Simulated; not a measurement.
Program: an electronic-structure code. Geometries: PBE0-D4/def2-TZVP. ΔE: electronic, gas phase. CCSD(T)/CBS is the MP2 limit (def2-TZVPP, def2-QZVPP) plus CCSD(T) − MP2 in def2-TZVPP, frozen cores. This one scheme is used for every species. Functionals use def2-TZVPP. HSE06 is defined as in plane-wave codes. For Se outer-core shells are correlated without core-valence functions, which leaves a few kJ/mol of doubt a bond. Scalar relativity is left out up to krypton. One conformer a species, not always the lowest.

Reaction (formal exchange of groups at the Se–Si bond): `F[SiH](F)[SeH]` + `C[CH2][AlH2]` → `C[CH2][AlH][SeH]` + `F[SiH2]F`

| level | ΔE (kcal/mol) | difference from CCSD(T)/CBS |
| --- | --- | --- |
| PBE-D4 | -16.7 | 1.7 |
| r2SCAN0-D4 | -17.9 | 0.5 |
| CAM-B3LYP-D4 | -17.3 | 1.1 |
| BLYP | -16.9 | 1.5 |
| r2SCAN | -17.5 | 0.9 |
| HSE06 | -17.2 | 1.2 |
| HF/def2-SVP | -18.8 | -0.4 |
| MP2/def2-SVP | -19.5 | -1.1 |
| CCSD/def2-SVP | -19.1 | -0.7 |
| CCSD/CBS(def2) | -18.3 | 0.1 |
| CCSD(T)/CBS | -18.4 | 0 |

Largest T1 diagnostic among the species: 0.012.

Leaving LDA and LC-ωPBE aside and taking each functional with its dispersion term where it has one, the values, not all of them listed here, spread over 4.0 kcal/mol, from PBE-QIDH to B97M-V. At CCSD(T), def2-SVP lies −0.8 kcal/mol from the extrapolated value and def2-TZVPP −0.4 kcal/mol.

CCSD(T)/CBS has its own doubt, a few kJ/mol and more with outer-core shells, so smaller differences from it don't rank the levels.

Wall times of runs on species here (5 to 11 atoms): LC-wPBE/def2-TZVPP single point (2 runs), 0.55 to 2.1 s each on 4 threads; CCSD(T)/def2-SVP single point (4 runs), 0.3 to 4.7 s each on 2 to 4 threads; CCSD(T)/def2-QZVPP single point, 11 s on 4 threads; PBE0-D4/def2-TZVP vibrational analysis (4 runs), 4.1 s to 1.9 min each on 2 to 4 threads. The processor was Arm Neoverse V2 (where recorded). Some hosts were shared, and the program was a development build.
